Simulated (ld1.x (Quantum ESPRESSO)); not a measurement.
**Cutoff test, oxygen (O), RRKJ**

* Element: oxygen (O)
* Generator: ld1.x (Quantum ESPRESSO) 7.5
* Type: norm-conserving RRKJ (Kleinman–Bylander form)
* Functional: PBEsol
* Relativity: non-relativistic
* Frozen core: [He]
* Valence charge: 6
* Reference configuration: 2s1.5 2p4.5
* Partial waves: 2p (bound): rc 2.15 bohr; 2s (bound): rc 0.90 bohr
* Local potential: the s channel
* Core correction: none
* rho0: 0.02

The pseudo-atom Hamiltonian at the reference potential is diagonalised in spherical Bessel functions j_l(qr) that vanish at 20 bohr, with q² up to the cutoff. All-electron valence levels (Ry): 2p -0.6758, 2s -1.7637.

Question: How do the lowest levels (Ry) of each channel move with the cutoff, and are there ghosts?

Answer:

```tsv
cutoff (Ry)	p #1	p #2	s #1	s #2	d #1	d #2	f #1	f #2	Σ f·Δε (mRy)
8	-0.1526	0.0479	-1.5930	-0.0051	0.0794	0.1879	0.1207	0.2625	2610.4
12	-0.3787	0.0430	-1.6053	-0.0056	0.0794	0.1879	0.1207	0.2625	1574.8
21	-0.6501	0.0404	-1.6291	-0.0060	0.0794	0.1879	0.1207	0.2625	317.6
30	-0.6755	0.0402	-1.6735	-0.0069	0.0794	0.1879	0.1207	0.2625	136.6
40	-0.6757	0.0402	-1.7228	-0.0080	0.0794	0.1879	0.1207	0.2625	61.8
50	-0.6758	0.0402	-1.7471	-0.0086	0.0794	0.1879	0.1207	0.2625	24.9
70	-0.6758	0.0402	-1.7593	-0.0089	0.0794	0.1879	0.1207	0.2625	6.5
90	-0.6758	0.0402	-1.7599	-0.0089	0.0794	0.1879	0.1207	0.2625	5.6
110	-0.6758	0.0402	-1.7605	-0.0089	0.0794	0.1879	0.1207	0.2625	4.7
160	-0.6758	0.0402	-1.7632	-0.0090	0.0794	0.1879	0.1207	0.2625	0.7
200	-0.6758	0.0402	-1.7635	-0.0090	0.0794	0.1879	0.1207	0.2625	0.2
400	-0.6758	0.0402	-1.7637	-0.0090	0.0794	0.1879	0.1207	0.2625	0.0
```

Result: no extra level below or beside the all-electron valence levels (p, s, d, f tested); 10 mRy is reached at 70 Ry and 1 mRy at 160 Ry.

Its largest configuration-test error is +4741 meV.

The run behind this took 0.59 s (wall time) on one thread (processor not recorded).
